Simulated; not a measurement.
Input file:

```yaml
crystal:
  periodic: [false, false, false]
  atoms:
    - { symbol: Al, position_ang: [0.082359, -0.107543, -0.133795] }
    - { symbol: H, position_ang: [-0.209797, 0.200242, 2.08681] }
    - { symbol: Cl, position_ang: [2.025927, 0.086906, -0.945492] }
    - { symbol: Cl, position_ang: [-1.582132, -0.575675, -1.353388] }
    - { symbol: Cl, position_ang: [-0.316358, 0.396069, 3.405866] }
magnetization:
  spin_polarized: true
  initial_magnetization: 1
basis:
  gaussian: { orbitals: def2-SVP }
hamiltonian:
  xc: pbe
  dispersion: d4
md:
  timestep: 0.5
  n_steps: 200
  ensemble: nve
  temperature: 100.0
  initial_velocities: maxwell_boltzmann
  seed: 4565
```

Launched with:

```bash
$ dft run input.yaml --threads 2 --pin off --max-ram 3072MiB --backend cpu --events-out ev --progress --plain --runs-dir out
```

Hardware: 2 threads of Arm Neoverse V1 (shared host).

Roughly how long does this run take, and how much memory?

5.6 min, with a peak of 0.14 GiB, for 201 ionic steps.
